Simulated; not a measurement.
Values are calculated unless marked as measured or tabulated.
B II, configuration [He] 2s2. Level of theory: scalar-relativistic Kohn-Sham, PBE, spin-polarised, spherical densities, finite nucleus; Fermi nuclear charge, rms radius 2.406 fm (a radial shooting solver on a logarithmic mesh with Libxc functionals).

Local quantities along the radius. ELF = 1/(1 + alpha^2) is the electron localisation function; alpha = (tau - tau_W)/tau_unif compares the Pauli kinetic energy density with that of the uniform gas (summed over spins); -r V(r) is the screened charge that the Kohn-Sham potential of spin up presents (atomic units); r v_xc is r times the local exchange-correlation potential of spin up (hartree bohr); s = |grad rho|/(2 (3 pi^2)^(1/3) rho^(4/3)) is the reduced gradient. tau is taken from the large components.

r (bohr),ELF,alpha,-r V(r),r v_xc,s
0.01863,1.000,4.131e-06,4.901,-0.1032,0.4151
0.02293,1.000,6.544e-06,4.870,-0.1192,0.4203
0.02824,1.000,0.00001050,4.833,-0.1383,0.4270
0.03477,1.000,0.00001712,4.787,-0.1608,0.4355
0.0428,1.000,0.00002843,4.729,-0.1871,0.4464
0.05228,1.000,0.00004728,4.662,-0.2163,0.4595
0.06437,1.000,0.00008244,4.578,-0.2508,0.4769
0.07925,1.000,0.0001486,4.476,-0.2891,0.4992
0.09758,1.000,0.0002789,4.355,-0.3307,0.5280
0.1201,1.000,0.0005504,4.213,-0.3742,0.5656
0.1479,1.000,0.001154,4.052,-0.4172,0.6154
0.1807,1.000,0.002526,3.880,-0.4552,0.6798
0.2224,1.000,0.006243,3.687,-0.4866,0.7717
0.2739,1.000,0.01729,3.482,-0.5040,0.9018
0.3372,0.997,0.05500,3.267,-0.5015,1.089
0.4151,0.959,0.2055,3.044,-0.4774,1.358
0.5071,0.590,0.8337,2.833,-0.4475,1.679
0.6243,0.083,3.328,2.638,-0.4376,1.819
0.7686,0.027,6.021,2.353,-0.3466,1.136
0.9464,0.133,2.550,2.222,-0.4233,0.3714
1.165,0.822,0.4656,2.133,-0.5496,0.3709
1.423,0.994,0.07472,2.016,-0.6281,0.6107
1.752,1.000,0.01034,1.863,-0.6434,0.9397
2.157,1.000,0.001266,1.690,-0.5863,1.401
2.656,1.000,0.0001247,1.532,-0.4931,2.146
3.27,1.000,8.792e-06,1.444,-0.4326,3.527
3.994,1.000,4.509e-07,1.369,-0.3662,6.336
4.918,1.000,1.198e-08,1.243,-0.2424,13.45
6.055,1.000,1.595e-10,1.123,-0.1234,33.97

On this mesh the ELF has minima near r = 0.77 bohr, which separate the shells.

Cost: the run behind this took 0.07 s (wall time) on one thread of Intel Xeon Platinum 8488C. The host was shared with other jobs, which can slow a run.
